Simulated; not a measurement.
## Worked example: B(CH3)2(NH2) + C2H9NSi → B(CH3)2(SiH3) + C2H8N2

Species: B(CH3)2(NH2), singlet; C2H9NSi `CCN[SiH3]`, singlet; B(CH3)2(SiH3), singlet; C2H8N2 (ethylhydrazine) `CCNN`, singlet. The partners trade NH2 for SiH3: B–NH2 and N–SiH3 bonds give way to B–SiH3 and N–NH2.

Shapes, held fixed at every level: PBE0-D4/def2-TZVP. Flexible molecules stand in one conformer, not always the lowest. Programs: an electronic-structure code. Electronic energies: no zero-point or thermal term.

At CCSD(T)/CBS estimate; 1 Eh = 2625.50 kJ/mol:

| species | energy (Eh) |
| --- | --- |
| B(CH3)2(NH2) | -160.489878 |
| C2H9NSi | -425.313696 |
| B(CH3)2(SiH3) | -395.385824 |
| C2H8N2 | -190.280238 |

Question: Work out ΔE of the reaction at this level.

Answer: 
1. Products less reactants: (-395.385824) + (-190.280238) − [(-160.489878) + (-425.313696)] = 0.137512 Eh = +361.0 kJ/mol.

Other levels give +333.4 (PBE-D4/def2-TZVPP) to +376.3 kJ/mol (MP2/def2-TZVPP). No measured value is set beside it here. The CBS estimate extrapolates MP2 from def2-TZVPP and def2-QZVPP and adds CCSD(T) − MP2 in the triple-zeta set, cores frozen.

Time and hardware: 23 of the runs behind this (inputs of 12 to 13 atoms) needed 1.4 s to 5 min of wall time each (median 9.5 s), on 2 to 4 threads of AMD EPYC or Arm Neoverse V2 (where recorded). Some hosts were shared, and the program was a development build.
